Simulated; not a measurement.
All-electron atom: Rf4.5+ in [Hg] 5f14 7s(up 0.5, down 0.5) 6p(up 2.25, down 2.25) (fractional occupations, a model configuration).

Calculated with a radial shooting solver on a logarithmic mesh with Libxc functionals: scalar-relativistic Kohn-Sham, BLYP, spin-polarised, spherical densities, finite nucleus; Fermi nuclear charge, rms radius 5.95 fm (estimated from 0.836 A^(1/3) + 0.57 fm).

Energy parts (eV):
part                       energy
total                 -1046462.74
kinetic                1308869.10
electron-nucleus      -2715738.59
Hartree                 376523.10
exchange-correlation    -16116.34

Orbitals (lengths in bohr, moments of r in powers of bohr; r(90%) holds 90 % of the orbital's charge):
orbital  occ.  eigenvalue (eV)  r(90%)
1s          2        -157710.3  0.0211
2s          2        -31034.60  0.0742
2p          6        -24467.60  0.0751
3s          2        -8170.905   0.180
3p          6        -6396.215   0.194
3d         10        -5142.207   0.183
4s          2        -2264.286   0.374
4p          6        -1687.852   0.414
4d         10        -1209.926   0.437
4f         14        -739.2229   0.436
5s          2        -575.8840   0.739
5p          6        -388.6105   0.851
5d         10        -221.6247   0.996
6s          2        -128.5561    1.59
6p        4.5         -82.9475    1.99
5f         14         -69.1456    1.42
7s          1         -43.6094    3.46

The highest occupied level is 7s at -43.609 eV. The electron density at the nucleus is 1.952e+07 e/bohr^3 (large components only). The density falls to 0.001 e/bohr^3 at r = 3.59 bohr.

Cost: the calculation behind this needed 0.38 s (wall time) on one thread (processor not recorded).
